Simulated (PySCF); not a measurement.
Ligand exchange on a metal centre used in film growth or etching (Mo OH-CH3). Gas-phase values, no solvent. One relaxed conformer stands for each flexible species; it need not be the lowest.

Quantity: redistribution energy (mixed species minus the weighted end members), in kcal/mol.

Level 1: B3LYP/6-31G* (LANL2DZ on Mo) // BP86-D3(BJ)/def2-SVP (PySCF)
Level 2: PBE/6-31G* (LANL2DZ on Mo) // BP86-D3(BJ)/def2-SVP (PySCF)
Level 3: frozen-core MP2/6-31G* (LANL2DZ on Mo) // BP86-D3(BJ)/def2-SVP (PySCF)
Level 4: HF/6-31G* (LANL2DZ on Mo) // BP86-D3(BJ)/def2-SVP (PySCF)

| species | level 1 | level 2 | level 3 | level 4 |
|---|---|---|---|---|
| 3 of 6 OH replaced by CH3: [Mo(OH)3(CH3)3] | -6.98 | -5.10 | -2.17 | -13.3 |
| 1 of 6 OH replaced by CH3: [Mo(OH)5(CH3)] | -5.53 | -5.20 | -1.59 | -7.60 |
| 4 of 6 OH replaced by CH3: [Mo(OH)2(CH3)4] | -8.45 | -6.55 | -6.15 | -14.9 |
